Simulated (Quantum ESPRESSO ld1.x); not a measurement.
The run below uses ld1.x (Quantum ESPRESSO 7.5).

```
 &input
    zed=1.0,
    iswitch=1,
    rel=2,
    dft='SLA-VWN',
    config='2s1 1s0 2p0 3d0',
    rel_dist='energy',
    verbosity='high',
    lsmall=.true.,
    prefix='ld1',
    max_out_wfc=37,
    file_charge='ld1.rho',
 /
```

Command: `OMP_NUM_THREADS=1 ld1.x < ld1.in > ld1.out`

Output (excerpt):

```
     Program LD1 v.7.5 starts

     --------------------------- All-electron run ----------------------------

     dirac relativistic calculation

     atomic number is  1.00
     dft =SLA-VWN   lsd =0 sic =0 latt =0  beta=0.20 tr2=1.0E-14
     Exchange-correlation= SLA-VWN
                           (   1   2   0   0   0   0   0)
     mesh =1577 r(mesh) = 100.28338 a.u. xmin = -8.00 dx = 0.00800
     1 Ry =  13.60569312 eV, c = 137.03599908

     n l j   nl                  e(Ry)          e(Ha)          e(eV)
     Spin orbit split results
     2 0 0.5 2S 1( 1.00)      -0.142962014      -0.071481007     -1.9450973
     1 0 0.5 1S 1( 0.00)      -0.881193150      -0.440596575    -11.9892436
     2 1 0.5 2P 1( 0.00)      -0.121017810      -0.060508905     -1.6465312
     2 1 1.5 2P 1( 0.00)      -0.121015626      -0.060507813     -1.6465015
     3 2 1.5 3D 1( 0.00)      -0.003706007      -0.001853003     -0.0504228
     3 2 2.5 3D 1( 0.00)      -0.003705753      -0.001852876     -0.0504193
     Averaged results
     2 0     2S 1( 1.00)      -0.142962014      -0.071481007     -1.9450973
     1 0     1S 1( 0.00)      -0.881193150      -0.440596575    -11.9892436
     2 1     2P 1( 0.00)      -0.121016354      -0.060508177     -1.6465114
     3 2     3D 1( 0.00)      -0.003705855      -0.001852927     -0.0504207

     final scf error:  6.8E-15 reached in  13 iterations

     Etot =      -0.248327 Ry,      -0.124164 Ha,      -3.378667 eV

     Ekin =       0.233208 Ry,       0.116604 Ha,       3.172954 eV
     Encl =      -0.483473 Ry,      -0.241736 Ha,      -6.577980 eV
     Eh   =       0.149516 Ry,       0.074758 Ha,       2.034264 eV
     Exc  =      -0.147578 Ry,      -0.073789 Ha,      -2.007904 eV

     normalization and overlap integrals

     s(2S/2S) =  1.000000  <r> =   6.0303  <r2> =   42.1513  r(max) =   5.2804
     LC norm =  0.99999690 + SC norm =  0.00000310 =  1.00000000
     s(1S/1S) =  1.000000  <r> =   1.4041  <r2> =    2.6690  r(max) =   0.9158
     LC norm =  0.99998457 + SC norm =  0.00001543 =  1.00000000
     s(2P/2P) =  1.000000  <r> =   5.5947  <r2> =   37.0380  r(max) =   4.6460
     LC norm =  0.99999741 + SC norm =  0.00000259 =  1.00000000
     s(2P/2P) =  1.000000  <r> =   5.5948  <r2> =   37.0389  r(max) =   4.6460
     LC norm =  0.99999741 + SC norm =  0.00000259 =  1.00000000
     s(3D/3D) =  1.000000  <r> =  11.8026  <r2> =  170.3171  r(max) =   9.0250
     LC norm =  0.99999871 + SC norm =  0.00000129 =  1.00000000
     s(3D/3D) =  1.000000  <r> =  11.8027  <r2> =  170.3199  r(max) =   9.0250
     LC norm =  0.99999871 + SC norm =  0.00000129 =  1.00000000

     LC charge =  0.99999690 + SC charge =  0.00000310 =  1.00000000

     ------------------------ End of All-electron run ------------------------
```

Run on one thread of a shared host, so times are rough (Intel(R) Xeon(R) Processor @ 2.60GHz): 0.54 s of CPU time, 1.1 s wall, 13 iterations on 1577 mesh points.
